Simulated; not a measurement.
Task: These are the eigenvalues of the occupied orbitals of an atom or ion with whole-number occupations (eV). All-electron calculation, scalar-relativistic Kohn-Sham, BLYP, spin-polarised, spherical densities, point nucleus. Program: a radial shooting solver on a logarithmic mesh with Libxc functionals.

orbital  eigenvalue
1s up     -158351.8
1s down   -158351.8
2s up     -31135.66
2s down   -31135.64
2p up     -24433.86
2p down   -24433.84
3s up     -8173.020
3s down   -8173.012
3p up     -6365.371
3p down   -6365.363
3d up     -5111.547
3d down   -5111.538
4s up     -2243.619
4s down   -2243.605
4p up     -1657.791
4p down   -1657.775
4d up     -1179.951
4d down   -1179.933
4f up     -709.3417
4f down   -709.3255
5s up     -548.8489
5s down   -548.8248
5p up     -358.8860
5p down   -358.8615
5d up     -191.9324
5d down   -191.8980
6s up     -100.3081
6s down   -100.1966
6p up      -55.6412
6p down    -55.4095
5f up      -39.9676
5f down    -39.8846
7s up      -23.3715
7d up       -8.1581

Which element is it, and in what charge state? The configuration may be excited. Open shells, if any, are filled with parallel spins first.

Result: Z = 104, rutherfordium, charge +2: Rf2+ in [Rn] 5f14 7s1 7d1. The list shows which subshells hold electrons but not how many an open one holds; the 1s level, -5819.3 hartree, gives Z - s = 107.9 by -(Z - s)^2/2, which with screening and relativity narrows Z to a few neighbours, and the depths of the outer levels then fix element, charge and occupations together.

Run time: the calculation behind this took 0.57 s of wall time on one thread (processor not recorded).
